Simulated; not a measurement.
Results of a calculation; reference values are marked as such.
Ga, configuration [Ar] 3d10 4s2 4p1 (the NIST ground configuration).

Level of theory: scalar-relativistic Kohn-Sham, exchange-only LDA, spin-polarised, spherical densities, finite nucleus; open shells are filled with parallel spins first; Fermi nuclear charge, rms radius 3.9973 fm (a radial shooting solver on a logarithmic mesh with Libxc functionals).

Energy parts (eV):
| part | energy |
|---|---|
| total | -52745.692 |
| kinetic | 53674.807 |
| electron-nucleus | -127315.103 |
| Hartree | 22794.053 |
| exchange | -1899.449 |

Orbitals (lengths in bohr, moments of r in powers of bohr; r(max) is where P^2 peaks):
orbital,occ.,eigenvalue (eV),r(max)
1s up,1,-10208.21,0.03183
1s down,1,-10208.20,0.03183
2s down,1,-1258.334,0.1827
2s up,1,-1258.328,0.1827
2p up,3,-1096.447,0.1465
2p down,3,-1096.443,0.1465
3s up,1,-145.9343,0.5651
3s down,1,-145.9296,0.5651
3p up,3,-97.1747,0.5668
3p down,3,-97.1626,0.5667
3d up,5,-18.0103,0.5313
3d down,5,-17.9405,0.5311
4s up,1,-8.4888,1.902
4s down,1,-7.6363,1.876
4p up,1,-2.2902,2.593
4p down,0,-1.2386,2.524

The highest occupied level is 4p up at -2.290 eV. Spin moment in Bohr magnetons: 1. The electron density at the nucleus is 2.841e+04 e/bohr^3 (large components only). The spin density at the nucleus is -0.7061 e/bohr^3 (1s -0.0282, 2s 0.0227, 3s -0.0300, 4s -0.6705). For comparison, the ionisation energy in NIST's Atomic Spectra Database is 5.999 eV (measured). In exact Kohn-Sham theory the highest level is minus the ionisation energy, but local and semilocal functionals leave it too shallow, through self-interaction and a potential that decays too fast; potentials with the right tail come closer.

Time and hardware: the run behind this took 0.16 s on one thread (processor not recorded).
